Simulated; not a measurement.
Values are calculated unless marked as measured or tabulated.
Task: Code: a radial shooting solver on a logarithmic mesh with Libxc functionals. Model: Dirac Kohn-Sham, PBE, spin-unpolarised, spherical densities, finite nucleus; open shells fill j = l - 1/2 first; Fermi nuclear charge, rms radius of each element as measured or else 0.836 A^(1/3) + 0.57 fm. Each species is in its NIST ground configuration. Rank I3+, Br3+, At3+, F3+, Cl3+ by radius at which the density is 0.001 e/bohr^3 (bohr), largest first.

Result: At3+ 3.66, I3+ 3.62, Br3+ 3.28, Cl3+ 3.05, F3+ 2.26.

Cost: 10 timed runs behind this took 0.04 to 0.21 s of wall time each (median 0.11 s), on one thread (processor not recorded).
